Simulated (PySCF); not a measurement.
Frontier orbitals and the lowest excitations

Species: C7H12P2.
Structure used (PBE0-D3(BJ)/def2-SVP), in Å, numbered top down from 1:
```
atom  x, y, z in Å
C1     1.2036    3.4707   -0.5169
C2     1.3052    2.3073   -0.1758
P3     1.4931    0.6708    0.4737
C4     2.3695   -0.1258   -0.9154
C5     2.7565   -1.4117   -0.9042
P6     2.3541   -2.6572    0.3649
C7    -0.2374    0.0176    0.2354
C8    -1.2294    0.6247    1.2178
C9    -2.6338    0.0649    1.0528
H10    1.1104    4.4952   -0.8287
H11    2.6185    0.5033   -1.7775
H12    3.2824   -1.8064   -1.7828
H13    3.6895   -3.1039    0.6070
H14    2.3121   -1.7633    1.4827
H15   -0.5526    0.1817   -0.8074
H16   -0.1664   -1.0746    0.3838
H17   -1.2466    1.7198    1.0831
H18   -0.8737    0.4516    2.2482
H19   -3.3318    0.5143    1.7756
H20   -2.6504   -1.0261    1.2060
H21   -3.0262    0.2625    0.0426
```

Computed, not measured: TDDFT CAM-B3LYP/def2-SVPD, vertical, gas phase, core orbitals frozen in the response (PySCF 2.14.0, density-fitted response routines).

Frontier orbitals with the atoms that hold most of them (Löwdin shares over 4%, at most four atoms; ? is withheld):

| orbital | ε (eV) | atoms |
| --- | --- | --- |
| LUMO+2 | 1.34 | C1 26%, C2 24%, P3 13%, C4 9% |
| LUMO+1 | 1.02 | P6 18%, C1 10%, P3 10%, C2 10% |
| LUMO | 0.36 | ? |
| HOMO | -7.64 | ? |
| HOMO-1 | -8.54 | P6 37%, C4 14%, C5 11%, P3 10% |
| HOMO-2 | -9.45 | C2 31%, C1 30%, P3 7%, C7 7% |
| HOMO-3 | -10.01 | C5 19%, P6 18%, C2 16%, C1 14% |

Task: Which atoms hold the LUMO, and with what shares?

Result: C5 (bonded to C, P and H) 24%; C4 (bonded to C, P and H) 24%; P3 (bonded to 3 C) 13%; P6 (bonded to C and 2 H) 9%. By element: carbon 48% or more, phosphorus 21%.

Task: Give the leading atoms of the HOMO.

Result: P3 (bonded to 3 C) 35%; C4 (bonded to C, P and H) 12%; C5 (bonded to C, P and H) 11%; C2 (bonded to C and P) 9%. By element: phosphorus 35% or more, carbon 32% or more.

Task: The HOMO–LUMO gap is 8.00 eV. Where does the response calculation put the lowest singlet, and from which orbitals?

Result: S1 is at 4.91 eV (f = 0.095), 3.09 eV below the gap, made of HOMO→LUMO (80%). Without the coupling terms of the response equations the lowest excitation would equal the gap.

Task: One configuration dominates each of S1, S3 and S4. Which, and how do the shares of the two leading atoms of either orbital change from the occupied to the empty one?

Result: 
- S1 (4.91 eV, f 0.095), HOMO→LUMO (80%): P3 35% → 13%, C4 12% → 24%, C5 11% → 24%
- S3 (5.76 eV, f 0.145), HOMO→LUMO+1 (72%): P3 35% → 10%, C4 12% → at most 10%, P6 at most 10% → 18%, C1 at most 10% → 10%
- S4 (6.00 eV, f 0.132), HOMO-1→LUMO (86%): P6 37% → 9%, C4 14% → 24%, C5 11% → 24%

Löwdin shares depend on the basis, the more so with diffuse functions.

The run took 4.5 min of wall time on AMD EPYC 7R43, one thread, no GPU (shared host), and the process peaked at 1.6 GiB of memory.

One conformer stands for the species.
